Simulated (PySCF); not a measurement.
C2H4NO, doublet (typed; the unrestricted solution is spin-contaminated), geometry from GFN2-xTB.

PySCF was given this input:
```python
from pyscf import gto, scf
from pyscf.geomopt import geometric_solver
from pyscf.hessian import thermo

mol = gto.Mole()
mol.atom = '''
    O     0.264547    1.297740    0.280384
    C    -0.004937    0.128213    0.028737
    N     0.987146   -0.787170   -0.208322
    C    -1.338914   -0.381891   -0.040479
    H     0.796015   -1.749307   -0.416363
    H    -1.542815   -1.412839   -0.263429
    H    -2.158567    0.288386    0.136211
    H     1.942071   -0.475899   -0.170782
'''
mol.basis = 'sto-3g'
mol.charge = 0
mol.spin = 1
mol.verbose = 3
mol.build()

def method(m):
    mf = scf.UHF(m)
    return mf

conv, mol_eq = geometric_solver.kernel(method(mol), maxsteps=100, convergence_set='GAU_TIGHT')
print('optimisation converged:', conv)
print(mol_eq.tostring(format='xyz'))
mf = method(mol_eq)
mf.kernel()
hess = mf.Hessian().kernel()
freq = thermo.harmonic_analysis(mf.mol, hess)
print('frequencies / cm-1', freq['freq_wavenumber'].round(1))
th = thermo.thermo(mf, freq['freq_au'], 298.15, 101325)
thermo.dump_thermo(mf.mol, th)
```

Give the harmonic frequencies (imaginary ones negative) at the level HF/STO-3G, optimisation and frequencies in PySCF.

-720, 319, 432, 510, 520, 563, 646, 990, 1104, 1114, 1405, 1602, 1720, 1882, 3650, 3825, 4079, 4301 cm⁻¹

The optimisation started from a planar geometry and ended on a planar saddle point, not a minimum, as the one imaginary frequency shows.

These values belong to the state on which the SCF converged, which isn't shown to be the lowest.
